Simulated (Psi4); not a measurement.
# MP2, SCS-MP2 and SOS-MP2 from spin components

System: C3H9O, charge +1, singlet, at a GFN2-xTB geometry. Level: MP2/3-21G (Psi4). Sums are taken with unrounded values, so a last digit can differ.

Here is a job for Psi4.
```
memory 2 GB

molecule {
1 1
O     0.05586026   -0.68329506    0.10783272
C    -0.01267142    0.78735284    0.04115579
C     1.38355249   -1.24026318   -0.03569941
C    -1.46605047    1.19333821   -0.02607106
H     0.46194579    1.14755225    0.95586541
H     0.54921487    1.13949274   -0.82841198
H     1.30407869   -2.32340103    0.04514691
H     1.83952611   -0.96559385   -0.98766160
H     1.99255470   -0.86591714    0.78630868
H    -1.93476522    0.85317512   -0.94730704
H    -2.01811662    0.80424113    0.82553218
H    -1.53452893    2.27727882   -0.00067742
H    -0.53577495   -1.04303488   -0.58776898
}

set {
  basis 3-21g
}

energy('mp2')
print_variables()
```

It gave an SCF energy of -192.370440 Eh, a same-spin correlation energy of -0.083443 Eh and an opposite-spin one of -0.312397 Eh.

Problem. Work out the MP2, SCS-MP2 (6/5 and 1/3) and SOS-MP2 (1.3 and 0) correlation and total energies.

Solution. MP2: -0.312397 + (-0.083443) = -0.395840 Eh, total -192.766280 Eh, as the program printed. SCS-MP2: 1.2 × (-0.312397) + (-0.083443)/3 = -0.402691 Eh, total -192.773131 Eh. SOS-MP2: 1.3 × (-0.312397) = -0.406116 Eh, total -192.776557 Eh. Opposite spins carry 79 % of the MP2 correlation; same-spin pairs are already kept apart by exchange.
